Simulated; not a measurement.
Correlation energies from several functionals, in hartree. Species: Cs53+ [He]; Rb [Kr] 5s1; K4+ [Ne] 3s2 3p3; Zn2+ [Ar] 3d10; No+ [Rn] 5f14 7s1. All-electron calculation, non-relativistic Kohn-Sham, exchange-only B88, spin-polarised, spherical densities, point nucleus. Program: a radial shooting solver on a logarithmic mesh with Libxc functionals. Every spin shell is full or empty, so the densities are truly spherical. Functionals are evaluated on that one density, not self-consistently.

| functional | Cs53+ | Rb | K4+ | Zn2+ | No+ |
|---|---|---|---|---|---|
| PW92 | -0.30283 | -3.3432 | -1.2615 | -2.5716 | -10.933 |
| VWN5 | -0.30344 | -3.3582 | -1.2680 | -2.5840 | -10.976 |
| Wigner | -0.11218 | -1.9267 | -0.71594 | -1.5009 | -5.4693 |
| PBE | -0.048196 | -1.7969 | -0.57263 | -1.3576 | -6.5899 |
| LYP | -0.050192 | -1.7818 | -0.63285 | -1.3721 | -5.6230 |
| P86 | -0.25983 | -2.0477 | -0.65884 | -1.5361 | -7.3716 |
| PW91 | -0.076918 | -1.9490 | -0.63765 | -1.4750 | -7.0468 |
| AM05 | -0.26376 | -3.0906 | -1.1448 | -2.3706 | -10.359 |
| OP (B88) | -0.083493 | -1.7191 | -0.60531 | -1.3334 | -5.5442 |
| TPSS | -0.049231 | -1.7988 | -0.57908 | -1.3606 | -6.5847 |
| SCAN | -0.045813 | -1.7971 | -0.57397 | -1.3639 | -6.6595 |
| r2SCAN | -0.045813 | -1.8120 | -0.57975 | -1.3710 | -6.6652 |

Cost: 5 timed runs behind this needed 0.04 to 0.25 s of wall time each (median 0.12 s), on one thread (processor not recorded).
